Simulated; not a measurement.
Ionisation ladder of terbium, from Tb22+ to Tb43+. Each ion is in the ground configuration listed by NIST, and IE = E(next ion) - E(this ion). Calculated with a radial shooting solver on a logarithmic mesh with Libxc functionals: scalar-relativistic Kohn-Sham, PBE, spin-unpolarised, spherical densities, point nucleus.

species,configuration,E (hartree),"IE, Delta-SCF (eV)",-e(HOMO) (eV),HOMO,<r> HOMO (bohr),"IE, NIST (eV)",kind,error (eV)
Tb22+,[Kr] 4d7,-11509.9545,737.35,717.26,4d,0.548,732,theory,+5.3
Tb23+,[Kr] 4d6,-11482.8574,778.55,758.16,4d,0.542,772,theory,+6.5
Tb24+,[Kr] 4d5,-11454.2464,820.36,799.68,4d,0.536,816,theory,+4.4
Tb25+,[Kr] 4d4,-11424.0987,862.78,841.81,4d,0.531,866,theory,-3.2
Tb26+,[Kr] 4d3,-11392.3922,905.79,884.53,4d,0.525,909,theory,-3.2
Tb27+,[Kr] 4d2,-11359.1050,949.38,927.85,4d,0.520,954,theory,-4.6
Tb28+,[Kr] 4d1,-11324.2160,993.53,971.73,4d,0.515,997,theory,-3.5
Tb29+,[Kr],-11287.7043,1181.5,1159.5,4p,0.506,1165,theory,+16.5
Tb30+,[Ar] 3d10 4s2 4p5,-11244.2857,1226.8,1204.6,4p,0.502,1208,theory,+18.8
Tb31+,[Ar] 3d10 4s2 4p4,-11199.2022,1272.4,1250.1,4p,0.499,1256,theory,+16.4
Tb32+,[Ar] 3d10 4s2 4p3,-11152.4424,1318.3,1295.9,4p,0.495,1301,theory,+17.3
Tb33+,[Ar] 3d10 4s2 4p2,-11103.9968,1364.4,1341.9,4p,0.492,1393,theory,-28.6
Tb34+,[Ar] 3d10 4s2 4p1,-11053.8576,1410.6,1388.0,4p,0.488,1443,theory,-32.4
Tb35+,[Ar] 3d10 4s2,-11002.0185,1569.2,1545.9,4s,0.475,1559,theory,+10.2
Tb36+,[Ar] 3d10 4s1,-10944.3523,1617.3,1593.6,4s,0.472,1610,semi-emp.,+6.9
Tb37+,[Ar] 3d10,-10884.9190,2765.7,2713.4,3d,0.210,2750,theory,+15.7
Tb38+,[Ar] 3d9,-10783.2803,2873.8,2820.7,3d,0.208,2852,theory,+21.8
Tb39+,[Ar] 3d8,-10677.6707,2983.3,2929.5,3d,0.206,2961,theory,+22.3
Tb40+,[Ar] 3d7,-10568.0351,3094.4,3039.9,3d,0.204,3078,theory,+16.4
Tb41+,[Ar] 3d6,-10454.3190,3206.9,3151.6,3d,0.202,3189,theory,+17.9
Tb42+,[Ar] 3d5,-10336.4688,3320.8,3264.9,3d,0.200,3300,theory,+20.8
Tb43+,[Ar] 3d4,-10214.4315,3436.1,3379.5,3d,0.198,3458,theory,-21.9

Reference values: NIST Atomic Spectra Database (exp. = measured, semi-emp. = semi-empirical, theory = theoretical value adopted there). Errors are taken from the NIST values before rounding. The ionisation energy per charge of the ion left behind rises most, in proportion, at Tb37+ ([Ar] 3d10), from 43.710 to 72.782 eV. Spin polarisation and multiplet splitting are left out, so open shells lie too high by an amount that depends on their filling. Spin-orbit splitting is averaged out at the scalar-relativistic level.

Beside tabulated values, note that spin-unpolarised runs miss the spin-polarisation part of the exchange energy of open shells.

Timing: 23 timed runs behind this needed 0.08 to 0.13 s of wall time each (median 0.1 s), on one thread (processor not recorded).
